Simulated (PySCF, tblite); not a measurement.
Isomers of C3H11F2NSi2, one GFN2-xTB conformer each. Single-point energies are computed at PBE0/pcSseg-1 (PySCF, gas phase, no added dispersion term), electronic only.

| SMILES | GFN2-xTB relative energy (kJ/mol) |
| --- | --- |
| C[C@H](N[SiH2][SiH3])C(F)F | 0.0 |
| CCC(F)(F)[SiH2][SiH2]N | 23.8 |
| CN([SiH3])C[SiH2]C(F)F | 22.4 |
| CN(C)[SiH2]C(F)(F)[SiH3] | 21.3 |

Conformers: `[CH3:1][C@H:2]([NH:3][SiH2:4][SiH3:5])[CH:6]([F:7])[F:8]` with C1–C2–N3–Si4 153°, C2–N3–Si4–Si5 -168°, C1–C2–C6–F7 57°; `[CH3:1][CH2:2][C:3]([F:4])([F:5])[SiH2:6][SiH2:7][NH2:8]` with C1–C2–C3–F4 -179°, C2–C3–Si6–Si7 -154°, C3–Si6–Si7–N8 -37°, Si6–Si7–N8–H 44° and -175°; `[CH3:1][N:2]([SiH3:3])[CH2:4][SiH2:5][CH:6]([F:7])[F:8]` with C1–N2–C4–Si5 65°, N2–C4–Si5–C6 173°, C4–Si5–C6–F7 58°; `[CH3:1][N:2]([CH3:3])[SiH2:4][C:5]([F:6])([F:7])[SiH3:8]` with C1–N2–Si4–C5 161°, N2–Si4–C5–F6 73°.

Task: What does PBE0/pcSseg-1 give for the same structures?

Result: 
```json
{"SMILES": "CCC(F)(F)[SiH2][SiH2]N", "PBE0/pcSseg-1 E (Eh)": "-953.68250", "PBE0/pcSseg-1 (kJ/mol)": "0.0", "GFN2-xTB (kJ/mol)": "23.8", "point group": "C1"}
{"SMILES": "C[C@H](N[SiH2][SiH3])C(F)F", "PBE0/pcSseg-1 E (Eh)": "-953.67311", "PBE0/pcSseg-1 (kJ/mol)": "24.7", "GFN2-xTB (kJ/mol)": "0.0", "point group": "C1"}
{"SMILES": "CN([SiH3])C[SiH2]C(F)F", "PBE0/pcSseg-1 E (Eh)": "-953.63933", "PBE0/pcSseg-1 (kJ/mol)": "113.3", "GFN2-xTB (kJ/mol)": "22.4", "point group": "C1"}
{"SMILES": "CN(C)[SiH2]C(F)(F)[SiH3]", "PBE0/pcSseg-1 E (Eh)": "-953.63920", "PBE0/pcSseg-1 (kJ/mol)": "113.7", "GFN2-xTB (kJ/mol)": "21.3", "point group": "C1"}
```

GFN2-xTB puts C[C@H](N[SiH2][SiH3])C(F)F lowest instead; measured from each level's own lowest isomer, the values differ by up to 92.4 kJ/mol (CN(C)[SiH2]C(F)(F)[SiH3]: 21.3 against 113.7). As drawn, the lowest has an N–H bond and an Si–Si bond, which the highest lacks. Neighbours about 10 kJ/mol apart or less (CN([SiH3])C[SiH2]C(F)F and CN(C)[SiH2]C(F)(F)[SiH3]) can change places with a better method, another conformer or zero-point energy.

Task: Which frontier levels, dipoles and rotational constants go with these structures?

Result: 
```csv
SMILES,"HOMO (eV, PBE0/pcSseg-1)",LUMO (eV),dipole (D),"A, B, C (MHz)"
CCC(F)(F)[SiH2][SiH2]N,-7.29,-0.40,1.00,"2456, 822.7, 727.3"
C[C@H](N[SiH2][SiH3])C(F)F,-7.16,-0.32,1.26,"2943, 555.5, 540.5"
CN([SiH3])C[SiH2]C(F)F,-6.29,0.13,2.08,"2602, 623.6, 566.8"
CN(C)[SiH2]C(F)(F)[SiH3],-6.66,0.34,2.83,"2030, 876.3, 805.0"
```

Task: What happens when harmonic zero-point energies from GFN2-xTB frequencies are added?

Result: 
| SMILES | ZPE (kJ/mol) | electronic (kJ/mol) | with ZPE (kJ/mol) |
| --- | --- | --- | --- |
| CCC(F)(F)[SiH2][SiH2]N | 353.1 | 0.0 | 0.0 |
| C[C@H](N[SiH2][SiH3])C(F)F | 349.4 | 24.7 | 21.0 |
| CN([SiH3])C[SiH2]C(F)F | 346.7 | 113.3 | 106.9 |
| CN(C)[SiH2]C(F)(F)[SiH3] | 346.0 | 113.7 | 106.6 |

The zero-point energies span 7.1 kJ/mol. The lowest isomer stays, but the order above it changes.

Task: As an exercise, what shares would exp(−E/RT) give at 1000 K from these electronic energies alone (no entropy, no degeneracies)?

Result: RT = 8.314 kJ/mol: CCC(F)(F)[SiH2][SiH2]N 95.1 %, C[C@H](N[SiH2][SiH3])C(F)F 4.9 %, CN([SiH3])C[SiH2]C(F)F under 0.1 %, CN(C)[SiH2]C(F)(F)[SiH3] under 0.1 %.

Wall-clock times with 19 atoms in the input: PBE0/pcSseg-1 NMR shielding in PySCF (4 runs), 59 to 76 s each. They ran on one thread of Arm Neoverse N1. The hosts were shared with other jobs, which can slow a run.
